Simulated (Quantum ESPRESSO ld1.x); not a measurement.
Input (ld1.x (Quantum ESPRESSO 7.5)):

```
 &input
    zed=84.0,
    iswitch=1,
    rel=1,
    lsd=1,
    dft='SLA-NOC',
    config='[Hg] 7p1',
    verbosity='high',
    prefix='ld1',
    max_out_wfc=37,
    file_charge='ld1.rho',
 /
```

Command: `OMP_NUM_THREADS=1 ld1.x < ld1.in > ld1.out`

It prints:

```
     Program LD1 v.7.5 starts

     --------------------------- All-electron run ----------------------------

     scalar relativistic calculation

     atomic number is 84.00
     dft =SLA-NOC   lsd =1 sic =0 latt =0  beta=0.20 tr2=1.0E-14
     Exchange-correlation= SLA-NOC
                           (   1   0   0   0   0   0   0)
     mesh =2131 r(mesh) = 100.40211 a.u. xmin = -8.00 dx = 0.00800
     1 Ry =  13.60569312 eV, c = 137.03599908

     n l     nl                  e(Ry)          e(Ha)          e(eV)
     1 0     1S 1( 1.00)   -6853.731746810   -3426.865873405 -93249.7708944
     2 0     2S 1( 1.00)   -1238.991570359    -619.495785179 -16857.3390883
     2 1     2P 1( 3.00)   -1057.323767262    -528.661883631 -14385.6227090
     3 0     3S 1( 1.00)    -302.475054535    -151.237527268  -4115.3827694
     3 1     3P 1( 3.00)    -250.780192888    -125.390096444  -3412.0383458
     4 0     4S 1( 1.00)     -72.114824317     -36.057412159   -981.1721693
     4 1     4P 1( 3.00)     -55.182550252     -27.591275126   -750.7968445
     3 2     3D 1( 5.00)    -199.659296020     -99.829648010  -2716.5031108
     5 0     5S 1( 1.00)     -15.032541346      -7.516270673   -204.5281444
     5 1     5P 1( 3.00)     -10.189622091      -5.094811045   -138.6368712
     4 2     4D 1( 5.00)     -36.097323416     -18.048661708   -491.1291050
     6 0     6S 1( 1.00)      -3.436412717      -1.718206358    -46.7547769
     5 2     5D 1( 5.00)      -4.808883724      -2.404441862    -65.4281962
     4 3     4F 1( 7.00)     -15.131161699      -7.565580849   -205.8699427
     7 1     7P 1( 1.00)      -1.088055715      -0.544027857    -14.8037522
     1 0     1S 2( 1.00)   -6853.731240721   -3426.865620360 -93249.7640087
     2 0     2S 2( 1.00)   -1238.991328188    -619.495664094 -16857.3357934
     2 1     2P 2( 3.00)   -1057.323403838    -528.661701919 -14385.6177644
     3 0     3S 2( 1.00)    -302.474738713    -151.237369356  -4115.3784724
     3 1     3P 2( 3.00)    -250.779846068    -125.389923034  -3412.0336270
     4 0     4S 2( 1.00)     -72.114309155     -36.057154578   -981.1651601
     4 1     4P 2( 3.00)     -55.181987331     -27.590993666   -750.7891855
     3 2     3D 2( 5.00)    -199.658978220     -99.829489110  -2716.4987869
     5 0     5S 2( 1.00)     -15.031069304      -7.515534652   -204.5081163
     5 1     5P 2( 3.00)     -10.187815447      -5.093907724   -138.6122906
     4 2     4D 2( 5.00)     -36.096700493     -18.048350246   -491.1206297
     6 0     6S 2( 1.00)      -3.423191810      -1.711595905    -46.5748973
     5 2     5D 2( 5.00)      -4.805048478      -2.402524239    -65.3760150
     4 3     4F 2( 7.00)     -15.130479839      -7.565239920   -205.8606655
     7 1     7P 2( 0.00)      -0.930015463      -0.465007731    -12.6535050

     final scf error:  1.8E-16 reached in  23 iterations

     Etot =  -44339.491783 Ry,  -22169.745891 Ha, -603269.518426 eV
     Total magnetization:    1.00 Bohr mag.

     Ekin =   50501.897142 Ry,   25250.948571 Ha,  687113.314647 eV
     Encl = -110841.522996 Ry,  -55420.761498 Ha,-1508075.747168 eV
     Eh   =   16762.751217 Ry,    8381.375608 Ha,  228068.848950 eV
     Exc  =    -762.617146 Ry,    -381.308573 Ha,  -10375.934856 eV

     normalization and overlap integrals

     s(1S/1S) =  1.000000  <r> =   0.0155  <r2> =    0.0003  r(max) =   0.0095
     s(1S/2S) = -0.043258
     s(1S/3S) = -0.018970
     s(1S/4S) = -0.009488
     s(1S/5S) = -0.004471
     s(1S/6S) = -0.001824
     s(2S/2S) =  1.000000  <r> =   0.0654  <r2> =    0.0051  r(max) =   0.0553
     s(2S/3S) = -0.012309
     s(2S/4S) = -0.005861
     s(2S/5S) = -0.002732
     s(2S/6S) = -0.001112
     s(2P/2P) =  1.000000  <r> =   0.0597  <r2> =    0.0044  r(max) =   0.0464
     s(2P/3P) = -0.009504
     s(2P/4P) = -0.004296
     s(2P/5P) = -0.001876
     s(2P/7P) = -0.000367
     s(3S/3S) =  1.000000  <r> =   0.1688  <r2> =    0.0326  r(max) =   0.1565
     s(3S/4S) = -0.004306
     s(3S/5S) = -0.001935
     s(3S/6S) = -0.000782
     s(3P/3P) =  1.000000  <r> =   0.1712  <r2> =    0.0340  r(max) =   0.1565
     s(3P/4P) = -0.003587
     s(3P/5P) = -0.001511
     s(3P/7P) = -0.000293
     s(4S/4S) =  1.000000  <r> =   0.3703  <r2> =    0.1547  r(max) =   0.3483
     s(4S/5S) = -0.001383
     s(4S/6S) = -0.000547
     s(4P/4P) =  1.000000  <r> =   0.3957  <r2> =    0.1779  r(max) =   0.3713
     s(4P/5P) = -0.001099
     s(4P/7P) = -0.000209
     s(3D/3D) =  1.000000  <r> =   0.1552  <r2> =    0.0282  r(max) =   0.1271
     s(3D/4D) = -0.002631
     s(3D/5D) = -0.000911
     s(5S/5S) =  1.000000  <r> =   0.8082  <r2> =    0.7314  r(max) =   0.7506
     s(5S/6S) = -0.000337
     s(5P/5P) =  1.000000  <r> =   0.9196  <r2> =    0.9520  r(max) =   0.8396
     s(5P/7P) = -0.000122
     s(4D/4D) =  1.000000  <r> =   0.4146  <r2> =    0.1982  r(max) =   0.3743
     s(4D/5D) = -0.000732
     s(6S/6S) =  1.000000  <r> =   1.9013  <r2> =    4.0315  r(max) =   1.7249
     s(5D/5D) =  1.000000  <r> =   1.1615  <r2> =    1.5466  r(max) =   0.9932
     s(4F/4F) =  1.000000  <r> =   0.4291  <r2> =    0.2191  r(max) =   0.3346
     s(7P/7P) =  1.000000  <r> =   4.7700  <r2> =   25.1985  r(max) =   4.6515
     s(1S/1S) =  1.000000  <r> =   0.0155  <r2> =    0.0003  r(max) =   0.0095
     s(1S/2S) = -0.043258
     s(1S/3S) = -0.018970
     s(1S/4S) = -0.009488
     s(1S/5S) = -0.004472
     s(1S/6S) = -0.001830
     s(2S/2S) =  1.000000  <r> =   0.0654  <r2> =    0.0051  r(max) =   0.0553
     s(2S/3S) = -0.012309
     s(2S/4S) = -0.005861
     s(2S/5S) = -0.002732
     s(2S/6S) = -0.001116
     s(2P/2P) =  1.000000  <r> =   0.0597  <r2> =    0.0044  r(max) =   0.0464
     s(2P/3P) = -0.009504
     s(2P/4P) = -0.004296
     s(2P/5P) = -0.001877
     s(2P/7P) = -0.000369
     s(3S/3S) =  1.000000  <r> =   0.1688  <r2> =    0.0326  r(max) =   0.1565
     s(3S/4S) = -0.004306
     s(3S/5S) = -0.001935
     s(3S/6S) = -0.000785
     s(3P/3P) =  1.000000  <r> =   0.1712  <r2> =    0.0340  r(max) =   0.1565
     s(3P/4P) = -0.003587
     s(3P/5P) = -0.001511
     s(3P/7P) = -0.000295
     s(4S/4S) =  1.000000  <r> =   0.3703  <r2> =    0.1547  r(max) =   0.3483
     s(4S/5S) = -0.001383
     s(4S/6S) = -0.000549
     s(4P/4P) =  1.000000  <r> =   0.3957  <r2> =    0.1779  r(max) =   0.3713
     s(4P/5P) = -0.001099
     s(4P/7P) = -0.000210
     s(3D/3D) =  1.000000  <r> =   0.1552  <r2> =    0.0282  r(max) =   0.1271
     s(3D/4D) = -0.002631
     s(3D/5D) = -0.000912
     s(5S/5S) =  1.000000  <r> =   0.8082  <r2> =    0.7313  r(max) =   0.7506
     s(5S/6S) = -0.000338
     s(5P/5P) =  1.000000  <r> =   0.9194  <r2> =    0.9517  r(max) =   0.8396
     s(5P/7P) = -0.000122
     s(4D/4D) =  1.000000  <r> =   0.4146  <r2> =    0.1982  r(max) =   0.3743
     s(4D/5D) = -0.000732
     s(6S/6S) =  1.000000  <r> =   1.8949  <r2> =    3.9993  r(max) =   1.7249
     s(5D/5D) =  1.000000  <r> =   1.1606  <r2> =    1.5441  r(max) =   0.9932
     s(4F/4F) =  1.000000  <r> =   0.4291  <r2> =    0.2191  r(max) =   0.3346
     s(7P/7P) =  1.000000  <r> =   4.7952  <r2> =   25.6367  r(max) =   4.5776

     ------------------------ End of All-electron run ------------------------
```

Run on one thread of a shared host, so times are rough (Intel(R) Xeon(R) Processor @ 2.60GHz): 0.78 s of CPU time, 0.81 s wall, 23 iterations on 2131 mesh points.
